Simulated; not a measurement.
Spin states of [silicon monosulfide]+, started from a rough parent molecule geometry. Each multiplicity (2, 4) was relaxed separately from this start (or a copy with other small noise):

```xyz
2

Si     1.0145    -0.0019    -0.0154
S     -1.0145     0.0019     0.0154
```

Charge 1. Energies are electronic, without zero-point terms. Only these multiplicities were tried. The multiplicity alone is fixed; the spatial state is the one that the search reached.

**Question.** What spin state does B3LYP (VWN5)/def2-TZVP (unrestricted) prefer here?

**Answer.** Doublet < quartet. The doublet lies lowest; the quartet follows 65.6 kcal/mol above it.

```
state    ΔE (kcal/mol)  <S²>  point group     bonding  Hessian
-------  -------------  ----  -----------  ----------  -------
doublet            0.0  0.75          C∞v  same bonds  minimum
quartet           65.6  3.76          C∞v  same bonds  minimum
```

- doublet: Bonds (Å): Si1–S2 2.084.
- quartet: Bond lengths (Å): Si1–S2 2.189.
